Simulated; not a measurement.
Species: Pa4+. Configuration: [Hg] 5f1 6p5.75 7s0.25 (fractional occupations, a model configuration). All-electron calculation, scalar-relativistic Kohn-Sham, PBE, spin-polarised, spherical densities, point nucleus; open shells are filled with parallel spins first (spin-orbit coupling, left out, can overturn this in heavy ions). Program: a radial shooting solver on a logarithmic mesh with Libxc functionals.

Radial electron density D(r) = 4 pi r^2 rho(r):

r (bohr),D(r) (e/bohr),spin D(r)
0.0008758,17.69,0.000193
0.00102,21.61,0.000235
0.001197,26.55,0.000287
0.001393,32.12,0.000345
0.001635,38.99,0.000415
0.001903,46.54,0.000490
0.002215,55.10,0.000574
0.0026,65.13,0.000670
0.003027,75.48,0.000766
0.003523,86.36,0.000863
0.004135,97.92,0.000964
0.004814,108.4,0.00105
0.005604,117.7,0.00114
0.006576,125.3,0.00123
0.007656,129.8,0.00132
0.008984,131.0,0.00146
0.01046,128.9,0.00169
0.01218,124.4,0.00207
0.01429,118.9,0.00271
0.01663,115.4,0.00363
0.01936,116.2,0.00484
0.02272,123.9,0.00628
0.02645,137.6,0.00748
0.0308,154.9,0.00800
0.03614,171.0,0.00719
0.04207,178.2,0.00485
0.04937,173.4,0.00135
0.05748,159.7,-0.00111
0.06692,145.5,0.0000458
0.07853,141.1,0.00799
0.09142,150.7,0.0226
0.1064,165.7,0.0424
0.1249,170.4,0.0665
0.1454,154.6,0.0940
0.1706,125.1,0.133
0.1986,105.5,0.179
0.2312,106.3,0.214
0.2714,119.0,0.205
0.3159,120.7,0.140
0.3678,102.1,0.0523
0.4316,71.84,0.00864
0.5024,50.01,0.0626
0.5849,40.70,0.203
0.6864,37.20,0.400
0.7991,32.03,0.599
0.9377,23.75,0.796
1.092,16.69,0.931
1.271,12.28,0.958
1.491,9.520,0.843
1.736,7.130,0.641
2.021,4.605,0.440
2.372,2.360,0.292
2.761,1.032,0.208
3.215,0.3940,0.145
3.772,0.1331,0.0832
4.392,0.04467,0.0373
5.153,0.01168,0.0111
5.999,0.002341,0.00231
6.984,0.0003053,0.000304

D(r) has 4 maxima, at r = 0.00877, 0.0431, 0.120, 0.296 bohr, and minima at 0.0176, 0.0761, 0.212 bohr, inside which lie 1.85, 10.87, 30.03 electrons.

Time and hardware: the calculation behind this took 0.48 s on one thread (processor not recorded).
